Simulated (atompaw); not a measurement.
## Scattering properties, PAW (atompaw) potential for titanium

Ti (Z = 22), PAW, made with atompaw 4.2.0.5 (LDA (PW92), scalar-relativistic). Core [Ne], reference 3s2 3p6 3d2 4s0 4p0 (charge +2). Waves: 3s (bound): rc 1.40 bohr; 4s (bound, empty): rc 1.60 bohr; 3p (bound): rc 1.40 bohr; 4p (bound, empty): rc 1.60 bohr; 3d (bound): rc 1.25 bohr; 3d channel at 3.28 Ry: rc 1.25 bohr. Local part: ultrasoft scheme with l = 3 at -0.5 Ry, radius 1.30 bohr. Core correction: smooth core density matched at 1.35 bohr. Augmentation charge: sinc compensation charge, radius 1.35 bohr; PAW radius 1.60 bohr; waves and projectors: custom polynom vanderbiltortho.

The phase is arctan(r·u′/u) with u = r·R(r), unwrapped; energies in Ry, scanned from -8 to 5 Ry. A pole is an energy at which the radial function vanishes at the test radius. The pseudo phase is shifted by a multiple of π to meet the all-electron one at the reference energy, and phase errors are pseudo minus all-electron; the curves can meet again beyond the range given. Levels narrower than the energy grid can be missing from the lists of poles.

```tsv
channel	radius (bohr)	reference energy (Ry)	poles, all-electron	poles, pseudo	unbroken range about the reference energy with phases within 0.05 rad	phase error 1 Ry above the reference energy (rad)
s	1.61	-1.24	-4.68	-4.68	the whole range	-0.000
p	1.61	-0.91	-2.69	-2.69	below 3.2	-0.000
d	1.61	-1.46	0.23	0.23	the whole range	+0.000
```

Phases in the p channel:

```tsv
E (Ry)	all-electron	pseudo
-8.00	1.252	1.250
-7.52	1.224	1.223
-7.04	1.188	1.186
-6.56	1.135	1.134
-6.08	1.054	1.053
-5.60	0.909	0.907
-5.12	0.591	0.589
-4.64	-0.176	-0.177
-4.16	-0.980	-0.980
-3.68	-1.322	-1.322
-3.20	-1.478	-1.478
-2.72	-1.567	-1.567
-2.24	-1.627	-1.627
-1.76	-1.673	-1.673
-1.28	-1.712	-1.712
-0.80	-1.746	-1.746
-0.32	-1.780	-1.780
0.16	-1.815	-1.816
0.64	-1.854	-1.855
1.12	-1.897	-1.899
1.60	-1.949	-1.954
2.08	-2.015	-2.023
2.56	-2.101	-2.119
3.04	-2.221	-2.259
3.52	-2.396	-2.476
4.00	-2.658	-2.822
4.48	-3.028	-3.296
4.96	-3.447	-3.745
```

Time and hardware: the atompaw run behind this needed 1.4 s of wall time on one thread (processor not recorded).
